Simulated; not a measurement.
A set of 12 reactions (ligand exchange), with CCSD(T)/CBS values in kJ/mol:

```tsv
reaction	ΔE
`B[CH2][SnH2][Cl]` + `C[SiH2][SiH2]S` → `BS[SiH2][SiH2]C` + `[CH3][SnH2][Cl]`	-64.8
`O[SiH](F)F` + `C[SeH]` → `C[Se][SiH](O)F` + H–F	92.4
`F[Si@@H]1O[C@H]1[SiH3]` + `CCB(O)S` → `CCB(S)O[SiH3]` + `F[SiH]1CO1`	-86.0
`[CH3][SnH2][SiH2]Cl` + `O[SiH2]F` → `F[SiH2]O[SiH2]Cl` + `[CH3][SnH3]`	-91.2
`C[SiH](O)Cl` + `O[SiH2]O` → `C[SiH](O)O[SiH2]O` + HCl	-20.9
`C[SiH2]BO[SiH3]` + `[NH2][AlH2]` → `C[SiH2]B[NH][AlH2]` + `O[SiH3]`	15.3
`F[SiH2]C(Cl)Br` + H₂Se → `F[SiH2][SeH]` + `ClCBr`	-66.8
`BN(CC)C(C)(C)C` + `CCN` → `BNCC` + `CCNC(C)(C)C`	-3.5
`NBO` + `[NH2][GaH2]` → `OB[NH][GaH2]` + NH₃	14.3
`O/C(F)=N/[SiH3]` + `O[SiH](F)F` → `F[SiH](F)O[SiH3]` + `N=C(O)F`	-54.6
`N[SiH2]CBS` + `N[SiH](O)O` → `N[SiH2]O[SiH](N)O` + `CBS`	-112.1
`[SiH3][SiH2][SiH2][GeH3]` + `OCBCl` → `ClBC[O][GeH3]` + `[SiH3][SiH2][SiH3]`	12.6
```

Calculated with an electronic-structure code (gas phase, PBE0-D4/def2-TZVP geometries, no zero-point term in ΔE). CBS: MP2 limit from def2 TZ/QZ plus the TZ coupled-cluster correction, frozen cores. This one scheme is used for every species. Functionals use def2-TZVPP. B3LYP here is the variant with VWN-RPA as its local correlation; programs differ in this. def2 core potentials past Kr. For Br, Ga, Ge, Se, Sn outer-core shells are correlated without core-valence functions, which leaves a few kJ/mol of doubt a bond. Scalar relativity is left out up to krypton. Each species was taken in one conformer, which may not be the lowest. Close contacts that the SMILES don't draw, and that count in the energies: Ga···O 2.21 Å in `OB[NH][GaH2]`.

Give the mean, mean absolute and largest difference (level minus CCSD(T)/CBS, kJ/mol) for: r2SCAN-D4, PBE0-D4, B3LYP-D4, ωB97X-V, B2PLYP, PBE, B3LYP, HF/def2-TZVPP, MP2/def2-TZVPP, CCSD/def2-TZVPP, CCSD(T)/def2-TZVPP, HF/def2-QZVPP, HF/CBS(def2), MP2/CBS(def2). (Best estimate.)

The program gave:
```json
{"level": "r2SCAN-D4", "mean": "0.9", "mean absolute": "2.6", "largest": "4.5"}
{"level": "PBE0-D4", "mean": "2.7", "mean absolute": "6.4", "largest": "13.1"}
{"level": "B3LYP-D4", "mean": "-0.7", "mean absolute": "3.1", "largest": "7.5"}
{"level": "ωB97X-V", "mean": "-0.5", "mean absolute": "2.8", "largest": "5.8"}
{"level": "B2PLYP", "mean": "-0.7", "mean absolute": "5.2", "largest": "12.5"}
{"level": "PBE", "mean": "6.2", "mean absolute": "9.9", "largest": "18.6"}
{"level": "B3LYP", "mean": "0.7", "mean absolute": "6.7", "largest": "16.3"}
{"level": "HF/def2-TZVPP", "mean": "-7.5", "mean absolute": "16.5", "largest": "33.9"}
{"level": "MP2/def2-TZVPP", "mean": "-1.3", "mean absolute": "2.6", "largest": "-7.7"}
{"level": "CCSD/def2-TZVPP", "mean": "-1.9", "mean absolute": "4.3", "largest": "11.4"}
{"level": "CCSD(T)/def2-TZVPP", "mean": "-1.1", "mean absolute": "2.7", "largest": "6.3"}
{"level": "HF/def2-QZVPP", "mean": "-7.8", "mean absolute": "17.7", "largest": "36.6"}
{"level": "HF/CBS(def2)", "mean": "-7.9", "mean absolute": "17.9", "largest": "37.0"}
{"level": "MP2/CBS(def2)", "mean": "-0.2", "mean absolute": "2.2", "largest": "-5.8"}
```

The largest T1 diagnostic in the set is 0.014, for `[NH2][GaH2]` (customary mark 0.02).

CCSD(T)/CBS is a level of theory with its own doubt, and the functionals carry their triple-zeta basis error, so these figures describe this set and don't rank the functionals.

Wall times of runs on species here (2 to 24 atoms): PBE0-D4/def2-TZVPP single point (47 runs), 0.15 to 5 s each on 2 to 8 threads, plus one NVIDIA H100 GPU for 5 of the runs; r2SCAN-D4/def2-TZVPP single point (47 runs), 0.5 to 7.5 s each on 2 to 8 threads, plus one NVIDIA H100 GPU for 5 of the runs; wB97X-V/def2-TZVPP single point (47 runs), 0.4 to 13 s each on 2 to 8 threads, plus one NVIDIA H100 GPU for 5 of the runs; MP2/def2-QZVPP single point (39 runs), 3.5 to 34 s each on 2 to 8 threads, plus one NVIDIA H100 GPU for 5 of the runs; PBE0-D4/def2-TZVP relaxation (47 runs), 0.65 s to 2.5 min each on 2 to 8 threads, plus one NVIDIA H100 GPU for 5 of the runs; PBE0-D4/def2-TZVP vibrational analysis (33 runs), 1.2 s to 3.2 min each on 2 to 8 threads. They ran on various AMD EPYC, Arm Neoverse and Intel Xeon processors (where recorded). Some hosts and some GPUs were shared, and the program was a development build.
